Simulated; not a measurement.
Nudged elastic band run: C2H7BF2

input.yaml

```yaml
crystal:
  periodic: [false, false, false]
  atoms:
    - { symbol: B, position_ang: [-0.995334, 0.798323, -0.390849] }
    - { symbol: C, position_ang: [0.067784, -0.228511, -0.894537] }
    - { symbol: C, position_ang: [0.34009, -1.41354, 0.022778] }
    - { symbol: F, position_ang: [-1.279727, 1.891911, -1.080406] }
    - { symbol: F, position_ang: [-1.674899, 0.629991, 0.733352] }
    - { symbol: H, position_ang: [1.119864, 2.027241, 1.793681] }
    - { symbol: H, position_ang: [0.466212, 1.701558, 2.00784] }
    - { symbol: H, position_ang: [-0.268482, -0.565664, -1.893218] }
    - { symbol: H, position_ang: [0.992718, 0.338852, -1.105414] }
    - { symbol: H, position_ang: [0.719408, -1.085284, 1.002616] }
    - { symbol: H, position_ang: [1.086607, -2.098419, -0.40677] }
    - { symbol: H, position_ang: [-0.574241, -1.996658, 0.210925] }
basis:
  gaussian: { orbitals: def2-SVP }
hamiltonian:
  xc: pbe0
neb:
  order_check: false
  images: 5
  f_tol: 0.05
  max_iterations: 60
  final_atoms:
    - { symbol: B, position_ang: [-1.58154564, 1.73989763, 0.46783162] }
    - { symbol: C, position_ang: [1.02948159, -0.18439123, -0.48487637] }
    - { symbol: C, position_ang: [0.57278432, -1.53563153, 0.03868678] }
    - { symbol: F, position_ang: [-1.85227597, 2.01050281, -0.78926467] }
    - { symbol: F, position_ang: [-2.06954302, 0.62978543, 0.97531012] }
    - { symbol: H, position_ang: [1.13773455, 0.55179009, 0.32851695] }
    - { symbol: H, position_ang: [-0.91976295, 2.48735719, 1.13686886] }
    - { symbol: H, position_ang: [0.32213477, 0.22953799, -1.22122766] }
    - { symbol: H, position_ang: [2.00909559, -0.25042668, -0.98375654] }
    - { symbol: H, position_ang: [1.27975612, -1.94383669, 0.77748881] }
    - { symbol: H, position_ang: [0.48281527, -2.27415823, -0.77284256] }
    - { symbol: H, position_ang: [-0.41067463, -1.46062678, 0.52726264] }
  initial_path:
    images:
      - { positions_ang: [[-0.995334, 0.798323, -0.390849], [0.067784, -0.228511, -0.894537], [0.34009, -1.41354, 0.022778], [-1.279727, 1.891911, -1.080406], [-1.674899, 0.629991, 0.733352], [1.119864, 2.027241, 1.793681], [0.466212, 1.701558, 2.00784], [-0.268482, -0.565664, -1.893218], [0.992718, 0.338852, -1.105414], [0.719408, -1.085284, 1.002616], [1.086607, -2.098419, -0.40677], [-0.574241, -1.996658, 0.210925]] }
      - { positions_ang: [[-0.95523091, 0.92601922, -0.22870676], [0.1323798, -0.17633344, -0.81583641], [0.40002411, -1.38097401, 0.07980922], [-1.16527497, 2.03668017, -0.91803443], [-1.78120038, 0.63883752, 0.68993262], [0.83405637, 1.60523209, 1.35455683], [0.34692146, 1.59390046, 1.74901713], [-0.27406499, -0.50511587, -1.77948322], [1.05903247, 0.35015231, -1.07641449], [0.85949461, -1.08846655, 1.02302284], [1.06721795, -2.09263752, -0.40108921], [-0.52335553, -1.90749438, 0.32322387]] }
      - { positions_ang: [[-0.91512782, 1.05371544, -0.06656453], [0.1969756, -0.12415588, -0.73713582], [0.45995822, -1.34840801, 0.13684044], [-1.05082295, 2.18144934, -0.75566285], [-1.88750176, 0.64768404, 0.64651324], [0.54824875, 1.18322319, 0.91543266], [0.22763091, 1.48624291, 1.49019426], [-0.27964797, -0.44456774, -1.66574844], [1.12534694, 0.36145262, -1.04741498], [0.99958123, -1.0916491, 1.04342968], [1.0478289, -2.08685603, -0.39540842], [-0.47247005, -1.81833077, 0.43552275]] }
      - { positions_ang: [[-0.87502473, 1.18141165, 0.09557771], [0.2615714, -0.07197832, -0.65843522], [0.51989234, -1.31584202, 0.19387165], [-0.93637092, 2.32621851, -0.59329128], [-1.99380314, 0.65653056, 0.60309387], [0.26244112, 0.76121428, 0.47630849], [0.10834037, 1.37858537, 1.23137139], [-0.28523096, -0.38401962, -1.55201366], [1.19166141, 0.37275293, -1.01841547], [1.13966784, -1.09483165, 1.06383652], [1.02843985, -2.08107455, -0.38972762], [-0.42158458, -1.72916715, 0.54782162]] }
      - { positions_ang: [[-1.1105317, 1.36757365, 0.21966235], [0.51754147, -0.10944929, -0.60058227], [0.537523, -1.38910519, 0.14214336], [-1.24167261, 2.22097994, -0.65861574], [-2.01904977, 0.64761551, 0.72716595], [0.5542056, 0.69140622, 0.42704464], [-0.23436074, 1.74817598, 1.19987055], [-0.08277572, -0.17950041, -1.44175166], [1.46413947, 0.16502639, -1.00686249], [1.18636393, -1.37783333, 0.96838729], [0.84656499, -2.14543578, -0.5174326], [-0.41794793, -1.63965369, 0.54096863]] }
      - { positions_ang: [[-1.34603867, 1.55373564, 0.34374699], [0.77351153, -0.14692026, -0.54272932], [0.55515366, -1.46236836, 0.09041507], [-1.54697429, 2.11574138, -0.72394021], [-2.04429639, 0.63870047, 0.85123803], [0.84597008, 0.62159816, 0.3777808], [-0.57706184, 2.11776659, 1.16836971], [0.11967953, 0.02501879, -1.33148966], [1.73661753, -0.04270015, -0.99530951], [1.23306002, -1.66083501, 0.87293805], [0.66469013, -2.20979701, -0.64513758], [-0.41431128, -1.55014023, 0.53411563]] }
      - { positions_ang: [[-1.58154564, 1.73989763, 0.46783162], [1.02948159, -0.18439123, -0.48487637], [0.57278432, -1.53563153, 0.03868678], [-1.85227597, 2.01050281, -0.78926467], [-2.06954302, 0.62978543, 0.97531012], [1.13773455, 0.55179009, 0.32851695], [-0.91976295, 2.48735719, 1.13686886], [0.32213477, 0.22953799, -1.22122766], [2.00909559, -0.25042668, -0.98375654], [1.27975612, -1.94383669, 0.77748881], [0.48281527, -2.27415823, -0.77284256], [-0.41067463, -1.46062678, 0.52726264]] }
```

Command:

```bash
$ dft run input.yaml --threads 2 --pin off --max-ram 3072MiB --backend cpu --events-out ev --progress --plain --runs-dir out
```

Output, in part (warnings, iteration lines, the closing report on the highest movable image, with atoms numbered from 0):

```
NEB end point (image 0): max|allowed force component| = 1.279e-2 eV/Å (the criterion of neb.relax_end_points is 1.000e-2)
NEB end point (image 6): max|allowed force component| = 3.084e-2 eV/Å (the criterion of neb.relax_end_points is 1.000e-2)
NEB iter   1: max|band force component| = 6.463e0 eV/Å  barrier→ = 2.3735 eV  barrier← = 2.5489 eV  Δτ_max = 0.1982 Å  (178 SCF iters)
NEB iter   2: max|band force component| = 2.764e0 eV/Å  barrier→ = 1.7510 eV  barrier← = 1.9264 eV  Δτ_max = 0.2000 Å  (163 SCF iters)
NEB iter   3: max|band force component| = 4.649e0 eV/Å  barrier→ = 1.7281 eV  barrier← = 1.9035 eV  Δτ_max = 0.1027 Å  (163 SCF iters)
NEB iter   4: max|band force component| = 7.324e-1 eV/Å  barrier→ = 1.6765 eV  barrier← = 1.8519 eV  Δτ_max = 0.1412 Å  (141 SCF iters)
NEB iter   5: max|band force component| = 9.421e-1 eV/Å  barrier→ = 1.4979 eV  barrier← = 1.6733 eV  Δτ_max = 0.0735 Å  (146 SCF iters)
NEB iter   6: max|band force component| = 1.974e0 eV/Å  barrier→ = 1.4525 eV  barrier← = 1.6279 eV  Δτ_max = 0.0364 Å  (146 SCF iters)
NEB iter   7: max|band force component| = 1.135e0 eV/Å  barrier→ = 1.4381 eV  barrier← = 1.6135 eV  Δτ_max = 0.0726 Å  (140 SCF iters)
NEB iter   8: max|band force component| = 1.147e0 eV/Å  barrier→ = 1.4249 eV  barrier← = 1.6003 eV  CI = image 3  Δτ_max = 0.1441 Å  (137 SCF iters)
NEB iter   9: max|band force component| = 6.063e-1 eV/Å  barrier→ = 1.6933 eV  barrier← = 1.8687 eV  CI = image 3  Δτ_max = 0.0581 Å  (144 SCF iters)
NEB iter  10: max|band force component| = 2.025e-1 eV/Å  barrier→ = 1.6827 eV  barrier← = 1.8581 eV  CI = image 3  Δτ_max = 0.2000 Å  (146 SCF iters)
NEB iter  11: max|band force component| = 2.909e0 eV/Å  barrier→ = 1.6815 eV  barrier← = 1.8569 eV  CI = image 3  Δτ_max = 0.0994 Å  (153 SCF iters)
NEB iter  12: max|band force component| = 5.237e-1 eV/Å  barrier→ = 1.6793 eV  barrier← = 1.8547 eV  CI = image 3  Δτ_max = 0.1977 Å  (146 SCF iters)
NEB iter  13: max|band force component| = 2.099e0 eV/Å  barrier→ = 1.6779 eV  barrier← = 1.8534 eV  CI = image 3  Δτ_max = 0.0988 Å  (151 SCF iters)
NEB iter  14: max|band force component| = 2.408e-1 eV/Å  barrier→ = 1.6772 eV  barrier← = 1.8526 eV  CI = image 3  Δτ_max = 0.0780 Å  (139 SCF iters)
NEB iter  15: max|band force component| = 9.814e-1 eV/Å  barrier→ = 1.6765 eV  barrier← = 1.8519 eV  CI = image 3  Δτ_max = 0.0393 Å  (148 SCF iters)
NEB iter  16: max|band force component| = 4.055e-1 eV/Å  barrier→ = 1.6759 eV  barrier← = 1.8513 eV  CI = image 3  Δτ_max = 0.0488 Å  (138 SCF iters)
NEB iter  17: max|band force component| = 2.462e0 eV/Å  barrier→ = 1.6754 eV  barrier← = 1.8508 eV  CI = image 3  Δτ_max = 0.0251 Å  (148 SCF iters)
NEB iter  18: max|band force component| = 5.848e-1 eV/Å  barrier→ = 1.6749 eV  barrier← = 1.8503 eV  CI = image 3  Δτ_max = 0.0497 Å  (138 SCF iters)
NEB iter  19: max|band force component| = 1.707e0 eV/Å  barrier→ = 1.6745 eV  barrier← = 1.8499 eV  CI = image 3  Δτ_max = 0.0249 Å  (147 SCF iters)
NEB iter  20: max|band force component| = 5.196e-1 eV/Å  barrier→ = 1.6743 eV  barrier← = 1.8497 eV  CI = image 3  Δτ_max = 0.0498 Å  (146 SCF iters)
NEB iter  21: max|band force component| = 1.252e0 eV/Å  barrier→ = 1.6742 eV  barrier← = 1.8496 eV  CI = image 3  Δτ_max = 0.0249 Å  (133 SCF iters)
NEB iter  22: max|band force component| = 6.349e-1 eV/Å  barrier→ = 1.6742 eV  barrier← = 1.8496 eV  CI = image 3  Δτ_max = 0.0491 Å  (121 SCF iters)
NEB iter  23: max|band force component| = 8.249e-1 eV/Å  barrier→ = 1.6742 eV  barrier← = 1.8496 eV  CI = image 3  Δτ_max = 0.0248 Å  (123 SCF iters)
NEB iter  24: max|band force component| = 4.724e-1 eV/Å  barrier→ = 1.6742 eV  barrier← = 1.8496 eV  CI = image 3  Δτ_max = 0.0249 Å  (104 SCF iters)
NEB iter  25: max|band force component| = 1.461e-1 eV/Å  barrier→ = 1.6742 eV  barrier← = 1.8496 eV  CI = image 3  Δτ_max = 0.0498 Å  (105 SCF iters)
NEB iter  26: max|band force component| = 3.565e-1 eV/Å  barrier→ = 1.6742 eV  barrier← = 1.8496 eV  CI = image 3  Δτ_max = 0.0249 Å  (105 SCF iters)
NEB iter  27: max|band force component| = 5.534e-1 eV/Å  barrier→ = 1.6742 eV  barrier← = 1.8496 eV  CI = image 3  Δτ_max = 0.0124 Å  (109 SCF iters)
NEB iter  28: max|band force component| = 3.109e-1 eV/Å  barrier→ = 1.6742 eV  barrier← = 1.8496 eV  CI = image 3  Δτ_max = 0.0247 Å  (109 SCF iters)
NEB iter  29: max|band force component| = 3.875e-1 eV/Å  barrier→ = 1.6742 eV  barrier← = 1.8496 eV  CI = image 3  Δτ_max = 0.0124 Å  (108 SCF iters)
NEB iter  30: max|band force component| = 2.511e-1 eV/Å  barrier→ = 1.6742 eV  barrier← = 1.8496 eV  CI = image 3  Δτ_max = 0.0062 Å  (109 SCF iters)
NEB iter  31: max|band force component| = 1.347e-1 eV/Å  barrier→ = 1.6742 eV  barrier← = 1.8496 eV  CI = image 3  Δτ_max = 0.0062 Å  (107 SCF iters)
NEB iter  32: max|band force component| = 4.520e-2 eV/Å  barrier→ = 1.6742 eV  barrier← = 1.8496 eV  CI = image 3  Δτ_max = 0.0000 Å  (233 SCF iters)
Total energy: -8284.36977335 eV, -304.4449738232 hartree
Atom 0 at    -0.789977     1.117998     0.140792 Å, force    -0.000033    -0.000126     0.000105 eV/Å
Atom 1 at     0.330573    -0.037026    -0.559645 Å, force    -0.000056     0.000070     0.000016 eV/Å
Atom 2 at     0.471446    -1.366078     0.159189 Å, force    -0.000007    -0.000045    -0.000007 eV/Å
Atom 3 at    -1.082686     2.081228    -0.765228 Å, force     0.000003     0.000020    -0.000011 eV/Å
Atom 4 at    -1.809252     0.446688     0.726062 Å, force    -0.000000     0.000020    -0.000023 eV/Å
Atom 5 at     0.420300     0.960375     0.509013 Å, force     0.000039     0.000034    -0.000075 eV/Å
Atom 6 at    -0.051212     1.697178     1.127734 Å, force     0.000024     0.000013    -0.000015 eV/Å
Atom 7 at    -0.304328    -0.108705    -1.459880 Å, force     0.000017     0.000008    -0.000009 eV/Å
Atom 8 at     1.294514     0.357789    -0.925251 Å, force     0.000021    -0.000015     0.000000 eV/Å
Atom 9 at     1.104507    -1.284498     1.057577 Å, force    -0.000029     0.000008     0.000022 eV/Å
Atom 10 at     0.927927    -2.127514    -0.490754 Å, force     0.000021     0.000012     0.000010 eV/Å
Atom 11 at    -0.511811    -1.737635     0.480389 Å, force     0.000001     0.000001    -0.000014 eV/Å
Dipole moment:     0.570977    -0.272831     0.011447 e Å
```

It converged. Neighbouring images differ by up to 1.6 eV, so the band resolves the path poorly. A vibrational analysis at the climbing image gives one clearly imaginary mode, 1291i cm⁻¹: a first-order saddle point. The orbitals stay closed-shell, which can raise the energy where a bond breaks towards radicals; this wasn't checked here.

Final band (atoms are numbered from 1 in the order of the input):

```json
{"image": "0", "path coordinate (Å)": "0.00", "energy (kJ/mol)": "0.0", "B1–C2 (Å)": "1.56", "H6–H7 (Å)": "0.76", "B1–H7 (Å)": "2.95"}
{"image": "1", "path coordinate (Å)": "0.87", "energy (kJ/mol)": "3.2", "B1–C2 (Å)": "1.56", "H6–H7 (Å)": "0.76", "B1–H7 (Å)": "2.57"}
{"image": "2", "path coordinate (Å)": "1.75", "energy (kJ/mol)": "32.0", "B1–C2 (Å)": "1.57", "H6–H7 (Å)": "0.77", "B1–H7 (Å)": "2.02"}
{"image": "3", "path coordinate (Å)": "2.62", "energy (kJ/mol)": "161.5", "B1–C2 (Å)": "1.76", "H6–H7 (Å)": "1.07", "B1–H7 (Å)": "1.36"}
{"image": "4", "path coordinate (Å)": "3.67", "energy (kJ/mol)": "5.8", "B1–C2 (Å)": "2.56", "H6–H7 (Å)": "1.88", "B1–H7 (Å)": "1.20"}
{"image": "5", "path coordinate (Å)": "4.72", "energy (kJ/mol)": "-15.2", "B1–C2 (Å)": "3.18", "H6–H7 (Å)": "2.49", "B1–H7 (Å)": "1.20"}
{"image": "6", "path coordinate (Å)": "5.77", "energy (kJ/mol)": "-16.9", "B1–C2 (Å)": "3.38", "H6–H7 (Å)": "2.94", "B1–H7 (Å)": "1.20"}
```

Run time: 6.4 min on 2 threads of Arm Neoverse V1, with other jobs on the host, peak memory 0.23 GiB.
